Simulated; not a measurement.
Consider the formal exchange of groups at a Ge–N bond: `[CH3][Ge]([NH2])([Cl])[Cl]` + SiH₄ → `[CH3][Ge]([SiH3])([Cl])[Cl]` + NH₃.

Isolated molecules relaxed with PBE0-D4/def2-TZVP; ΔE leaves out vibrations. CBS: MP2 limit from def2 TZ/QZ plus the TZ coupled-cluster correction, frozen cores. This one scheme is used for every species. Functionals use def2-TZVPP. For Ge outer-core shells are correlated without core-valence functions, which leaves a few kJ/mol of doubt a bond. Scalar relativity is left out up to krypton. One conformer a species, not always the lowest.

`[CH3][Ge]([NH2])([Cl])[Cl]`:

Cartesian coordinates in Å:
```
C 0.926 -0.033 -1.166
Ge -0.390 -0.439 0.194
N -0.787 0.776 1.479
Cl -2.254 -0.849 -0.791
Cl 0.270 -2.186 1.253
H 1.888 0.163 -0.693
H 1.020 -0.883 -1.842
H 0.607 0.845 -1.729
H -0.045 0.984 2.132
H -1.236 1.623 1.162
```

SiH₄:

Cartesian coordinates in Å:
```
Si 0.000 0.000 0.000
H -1.416 0.331 -0.300
H 0.769 1.254 0.205
H 0.583 -0.758 -1.136
H 0.064 -0.827 1.232
```

`[CH3][Ge]([SiH3])([Cl])[Cl]`:

Cartesian coordinates in Å:
```
C -1.874 -0.088 0.027
Ge -0.059 -0.175 -0.647
Si 1.795 0.296 0.775
Cl 0.231 -2.167 -1.441
Cl 0.062 1.182 -2.329
H -1.998 -0.801 0.843
H -2.561 -0.337 -0.781
H -2.085 0.921 0.386
H 1.669 1.686 1.284
H 3.034 0.145 -0.025
H 1.785 -0.661 1.910
```

NH₃:

Z-matrix (Å, degrees):
```
N
H 1 1.013
H 1 1.013 2 107.1
H 1 1.013 2 107.1 3 -114.5
```

```
         level  ΔE (eV)
          BLYP    -0.12
       r2SCAN0    -0.07
MP2/def2-QZVPP    -0.02
CCSD/CBS(def2)    -0.06
```

(1) What does CCSD(T)/CBS give? (Best estimate.)

(2) What do rigid-rotor, harmonic-oscillator terms from PBE0-D4/def2-TZVP frequencies (298.15 K, 1 bar) make of the CCSD(T)/CBS value? (Best estimate.)

Largest T1 diagnostic among the species: 0.011.

## Answers

(1) The calculation gave: -0.07 eV. The listed levels differ from it by -0.05, 0.00, 0.05, 0.01 eV.

(2) The calculation gave: ΔZPE = +0.08 eV, ΔH = +0.02 eV, ΔS = 7 J/(mol·K), ΔG = 0.00 eV. Modes under 50 cm⁻¹ make the entropy rough.

From PBE to PBE0 (25 % exact exchange), in def2-TZVPP and without D4, ΔE moves by +0.05 eV. In def2-TZVPP, CCSD(T) changes the Hartree–Fock value by −0.14 eV (the triples alone add −0.01 eV) and MP2 changes it by −0.11 eV. Leaving LDA and LC-ωPBE aside and taking each functional with its dispersion term where it has one, the values, not all of them listed here, spread over 0.19 eV, from PBE-D4 to CAM-B3LYP-D4. LDA lies +0.05 eV from PBE without D4.

CCSD(T)/CBS has its own doubt, a few kJ/mol and more with outer-core shells, so smaller differences from it don't rank the levels.

Wall-clock times of runs on species here (4 to 11 atoms): PBE0-D4/def2-TZVPP single point (4 runs), 0.45 to 5.5 s each on 2 to 4 threads, plus one NVIDIA H100 GPU for one of the runs; B3LYP-D4/def2-TZVPP single point (4 runs), 0.65 to 6 s each on 2 to 4 threads, plus one NVIDIA H100 GPU for one of the runs; PBE0-D4/def2-TZVP relaxation (4 runs), 2 to 22 s each on 2 to 4 threads, plus one NVIDIA H100 GPU for one of the runs; PBE0-D4/def2-TZVP vibrational analysis (4 runs), 7.5 to 98 s each on 2 to 4 threads, plus one NVIDIA H100 GPU for one of the runs. They ran on AMD EPYC 7R13 or AMD EPYC 9R45 (where recorded). Some hosts and some GPUs were shared with other jobs. The program was a development build.
